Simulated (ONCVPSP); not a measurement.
# Scattering properties, ONCV potential for americium (Am)

americium (Am), optimised norm-conserving Vanderbilt (ONCV), made with ONCVPSP 4.0.1 (PBE, scalar-relativistic). Core [Xe] 4f14 5d10, reference 5f7 6s2 6p6 (charge +2). Waves: 6s: rc 1.90 bohr, ncon 4, nbas 8, qcut 4.9 1/bohr, 2 projectors, debl 3.4 Ha; 6p: rc 2.40 bohr, ncon 4, nbas 7, qcut 6.5 1/bohr, 2 projectors, debl 2.5 Ha; d scattering state at 0.37 Ha: rc 2.15 bohr, ncon 4, nbas 8, qcut 4.9 1/bohr, 2 projectors, debl 1.7 Ha; 5f: rc 1.50 bohr, ncon 4, nbas 8, qcut 11.9 1/bohr, 1 projector. Local part: polynomial inside 1.05 bohr (lpopt 3, dvloc0 3 Ha). Core correction: none.

In the d channel the program set the typed energies aside and used 0.050, 1.750 Ha.

The phase is arctan(r·R′/R) of the radial function R(r), unwrapped; energies in Ha, scanned from -4 to 5 Ha. A pole is an energy at which the radial function vanishes at the test radius. The pseudo phase is shifted by a multiple of π to meet the all-electron one at the reference energy, and phase errors are pseudo minus all-electron; the curves can meet again beyond the range given. Levels narrower than the energy grid can be missing from the lists of poles.

**Question.** For each channel, where are the poles, and over which energies does the pseudopotential scatter like the atom?

**Answer.**

```json
{"channel": "s", "radius (bohr)": "1.93", "reference energy (Ha)": "-2.37", "poles, all-electron": "-1.68", "poles, pseudo": "-2.98, -1.68", "unbroken range about the reference energy with phases within 0.05 rad": "above -2.9", "phase error 1 Ha above the reference energy (rad)": "+0.000"}
{"channel": "p", "radius (bohr)": "2.44", "reference energy (Ha)": "-1.34", "poles, all-electron": "-0.96, 3.73", "poles, pseudo": "-0.96, 3.75", "unbroken range about the reference energy with phases within 0.05 rad": "the whole range", "phase error 1 Ha above the reference energy (rad)": "-0.000"}
{"channel": "d", "radius (bohr)": "2.18", "reference energy (Ha)": "0.05", "poles, all-electron": "1.29", "poles, pseudo": "1.29, 4.18", "unbroken range about the reference energy with phases within 0.05 rad": "below 3.2", "phase error 1 Ha above the reference energy (rad)": "-0.000"}
{"channel": "f", "radius (bohr)": "1.52", "reference energy (Ha)": "-0.59", "poles, all-electron": "0.54", "poles, pseudo": "0.56", "unbroken range about the reference energy with phases within 0.05 rad": "below 2.9", "phase error 1 Ha above the reference energy (rad)": "+0.002"}
```

Note: ghosts flagged at negative energy: s at -80.9 eV; GHOST(+) flagged for p at 35.5 eV, d at 112.9 eV. A true bound ghost makes a file unfit for plane-wave use.

Phases in the p channel:

```csv
E (Ha),all-electron,pseudo
-3.98,1.359,1.359
-3.50,1.330,1.330
-3.02,1.285,1.285
-2.54,1.201,1.201
-2.06,0.956,0.955
-1.58,-0.660,-0.661
-1.10,-1.499,-1.499
-0.62,-1.687,-1.687
-0.14,-1.834,-1.835
0.34,-2.095,-2.096
0.82,-3.012,-3.014
1.30,-4.141,-4.164
1.78,-4.444,-4.443
2.26,-4.563,-4.562
2.74,-4.629,-4.628
3.22,-4.674,-4.673
3.70,-4.710,-4.709
4.18,-4.744,-4.742
4.66,-4.780,-4.777
```

The phases are scanned on a grid, which can step over a narrow ghost, so a range of agreement may be shorter than given.

Cost: the ONCVPSP run behind this took 9.1 s of wall time on one thread (processor not recorded).
